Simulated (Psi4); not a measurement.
Cl3Fe (SMILES [Cl][Fe]([Cl])[Cl]), sextet, at a GFN2-xTB geometry (such geometries of metal compounds can be far from the true shape); MN15/pcseg-1 (Psi4).

Starting point, a job that works:

Here is a job for Psi4.
```
memory 2 GB

molecule {
0 6
Fe   -0.09061902   -0.36016981   -0.20402693
Cl    1.97242024   -0.04348847   -0.35061360
Cl   -0.67696321   -0.59021958    1.79126336
Cl   -1.15686324    1.18455599   -1.12860857
}

set {
  basis pcseg-1
  reference uks
}

energy('mn15')
print_variables()
```

It converges to -2644.15956 Eh.

Edit:
```diff
 molecule {
-0 6
+0 8
```

Task: Predict the outcome of the edited job.

Result: The multiplicity was typed as 8. The run ends without an error, but with the wrong result: -2643.93635 Eh against -2644.15956 Eh for the correct input (140.1 kcal/mol). Signs: <S^2> 15.76 in place of 8.76.

Edit:
```diff
   reference uks
+  scf_typ df
 }
```

Task: Predict the outcome of the edited job.

Result: An option was typed that Psi4 doesn't have. The program stops before any SCF cycle: `Fatal Error: SCF_TYP is not a valid option.`.

Edit:
```diff
   basis pcseg-1
-  reference uks
 }
```

Task: Predict the outcome of the edited job.

Result: The reference was left at its restricted default for an open shell. The program stops before any SCF cycle: `Fatal Error: RHF: RHF reference is only for singlets.`.

Edit:
```diff
   reference uks
+  scf_type conv
 }
```

Task: What happens when this is run?

Result: scf_type has a value that isn't offered. The program stops before any SCF cycle: `Fatal Error: CONV is not a valid choice`.
